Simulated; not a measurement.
The numbers below are computed, except where a source is named.
Md3+, 98 electrons, occupied as [Rn] 5f12. Code: a radial shooting solver on a logarithmic mesh with Libxc functionals. Model: scalar-relativistic Kohn-Sham, PBE, spin-unpolarised, spherical densities, point nucleus.

Unscreened Slater integrals over Kohn-Sham orbitals (cm^-1).

integral,value
"F0(5f,5f)",193680
"F2(5f,5f)",95982
"F4(5f,5f)",62694
"F6(5f,5f)",46055
"F0(5f,6p)",148140
"F2(5f,6p)",63480
"G2(5f,6p)",39423
"G4(5f,6p)",29373
"F0(5f,6s)",173660
"G3(5f,6s)",52552
"F0(5f,5d)",223410
"F2(5f,5d)",107740
"F4(5f,5d)",70105
"G1(5f,5d)",129980
"G3(5f,5d)",80588
"G5(5f,5d)",57637
"F0(6p,6p)",129410
"F2(6p,6p)",70891
"F0(6p,6s)",142430
"G1(6p,6s)",86226
"F0(6p,5d)",158480
"F2(6p,5d)",51408
"G1(6p,5d)",14255
"G3(6p,5d)",13739
"F0(6s,6s)",162640
"F0(6s,5d)",191550
"G2(6s,5d)",33013
"F0(5d,5d)",270780
"F2(5d,5d)",143060
"F4(5d,5d)",97690

Derived for the open shells (J is the average intra-shell exchange parameter used in DFT+U). 5f: F4/F2 = 0.653, F6/F2 = 0.480, J = (286 F2 + 195 F4 + 250 F6)/6435 = 7955 cm^-1.

Cost: the calculation behind this took 0.22 s of wall time on one thread (processor not recorded).
